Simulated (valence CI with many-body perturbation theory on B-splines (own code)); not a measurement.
**Missing levels of Rg45+**

Level of theory: valence CI with perturbative core correlation (CI+MBPT): six valence electrons over a frozen Dirac-Fock core [Kr] 4d10 4f14, a basis of 9 s, 9 p, 8 d, 6 f, 3 g, 1 h functions for each j, with the one-electron correlation potential Σ1 (screened to all orders), the two-electron term Σ2, the three-electron term Σ3, Breit, model QED; selected single and double excitations, second order for the rest, scaled by the run's own slope (own B-spline code, finite nucleus).

No measured spectrum was set against this ion. As an estimate, large intervals hold to a few tenths of a per cent, small ones and those within an open d or f shell to about a per cent. The list stops below the first excitations out of the core. The start configuration was taken from a lighter ion of the sequence.

```csv
Level,E (cm⁻¹)
(5s^2 5p1/2^2 5p3/2^2) J=2,0
(5s^2 5p1/2^2 5p3/2^2) J=0,62128
(5s^2 5p1/2^2 5p3/2 5d3/2) J=2,1328700
(5s^2 5p1/2^2 5p3/2 5d3/2) J=0,1347100
(5s^2 5p1/2^2 5p3/2 5d3/2) J=1,?
(5s^2 5p1/2^2 5p3/2 5d3/2) J=3,1357200
(5s^2 5p1/2^2 5p3/2 5d5/2) J=4,?
(5s^2 5p1/2^2 5p3/2 5d5/2) J=2,1705600
(5s^2 5p1/2^2 5p3/2 5d5/2) J=3,?
(5s^2 5p1/2^2 5p3/2 5d5/2) J=1,1800500
(5s^2 5p1/2 5p3/2^3) J=1,?
(5s^2 5p1/2 5p3/2^3) J=2,2024600
(5s^2 5p1/2^2 5d3/2^2) J=2,2679300
(5s^2 5p1/2^2 5d3/2^2) J=0,2740700
```

Levels are named by their leading jj configuration (3d3/2^4 stands for four electrons in 3d with j = 3/2), which in mixed levels can hold well under half, so a name can repeat and another be missing.

Problem. The levels stand in rising order. What does the calculation give for the missing energies?

Solution. (5s^2 5p1/2^2 5p3/2 5d3/2) J=1 1355200; (5s^2 5p1/2^2 5p3/2 5d5/2) J=4 1673100; (5s^2 5p1/2^2 5p3/2 5d5/2) J=3 1774700; (5s^2 5p1/2 5p3/2^3) J=1 1996800.

Cost: the calculation behind this took 7.7 min of wall time on one thread of Intel Xeon at 2.3 GHz. The host was shared, so the time is rough.
